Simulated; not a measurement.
BF, charge +1, doublet, geometry from GFN2-xTB (a state made from the parent by changing its charge; the spin is typed, not shown lowest).

Input for the program:
Input:
```yaml
crystal:
  periodic: [false, false, false]
  atoms:
    - {symbol: B, position_ang: [-0.00000000, -0.00000000, -0.77001619]}
    - {symbol: F, position_ang: [0.00000000, 0.00000000, 0.42778677]}
basis:
  gaussian:
    orbitals: def2-QZVPP.json
hamiltonian:
  xc: r2scan
total_charge: 1
magnetization: {spin_polarized: true, initial_magnetization: 1}
```
The basis file holds def2-QZVPP in the JSON format of the Basis Set Exchange.

Task: What is the computed <S^2> (R2SCAN/def2-QZVPP)?

Result: 0.755

Task: What total energy does R2SCAN/def2-QZVPP give?

Result: -124.2674 Eh
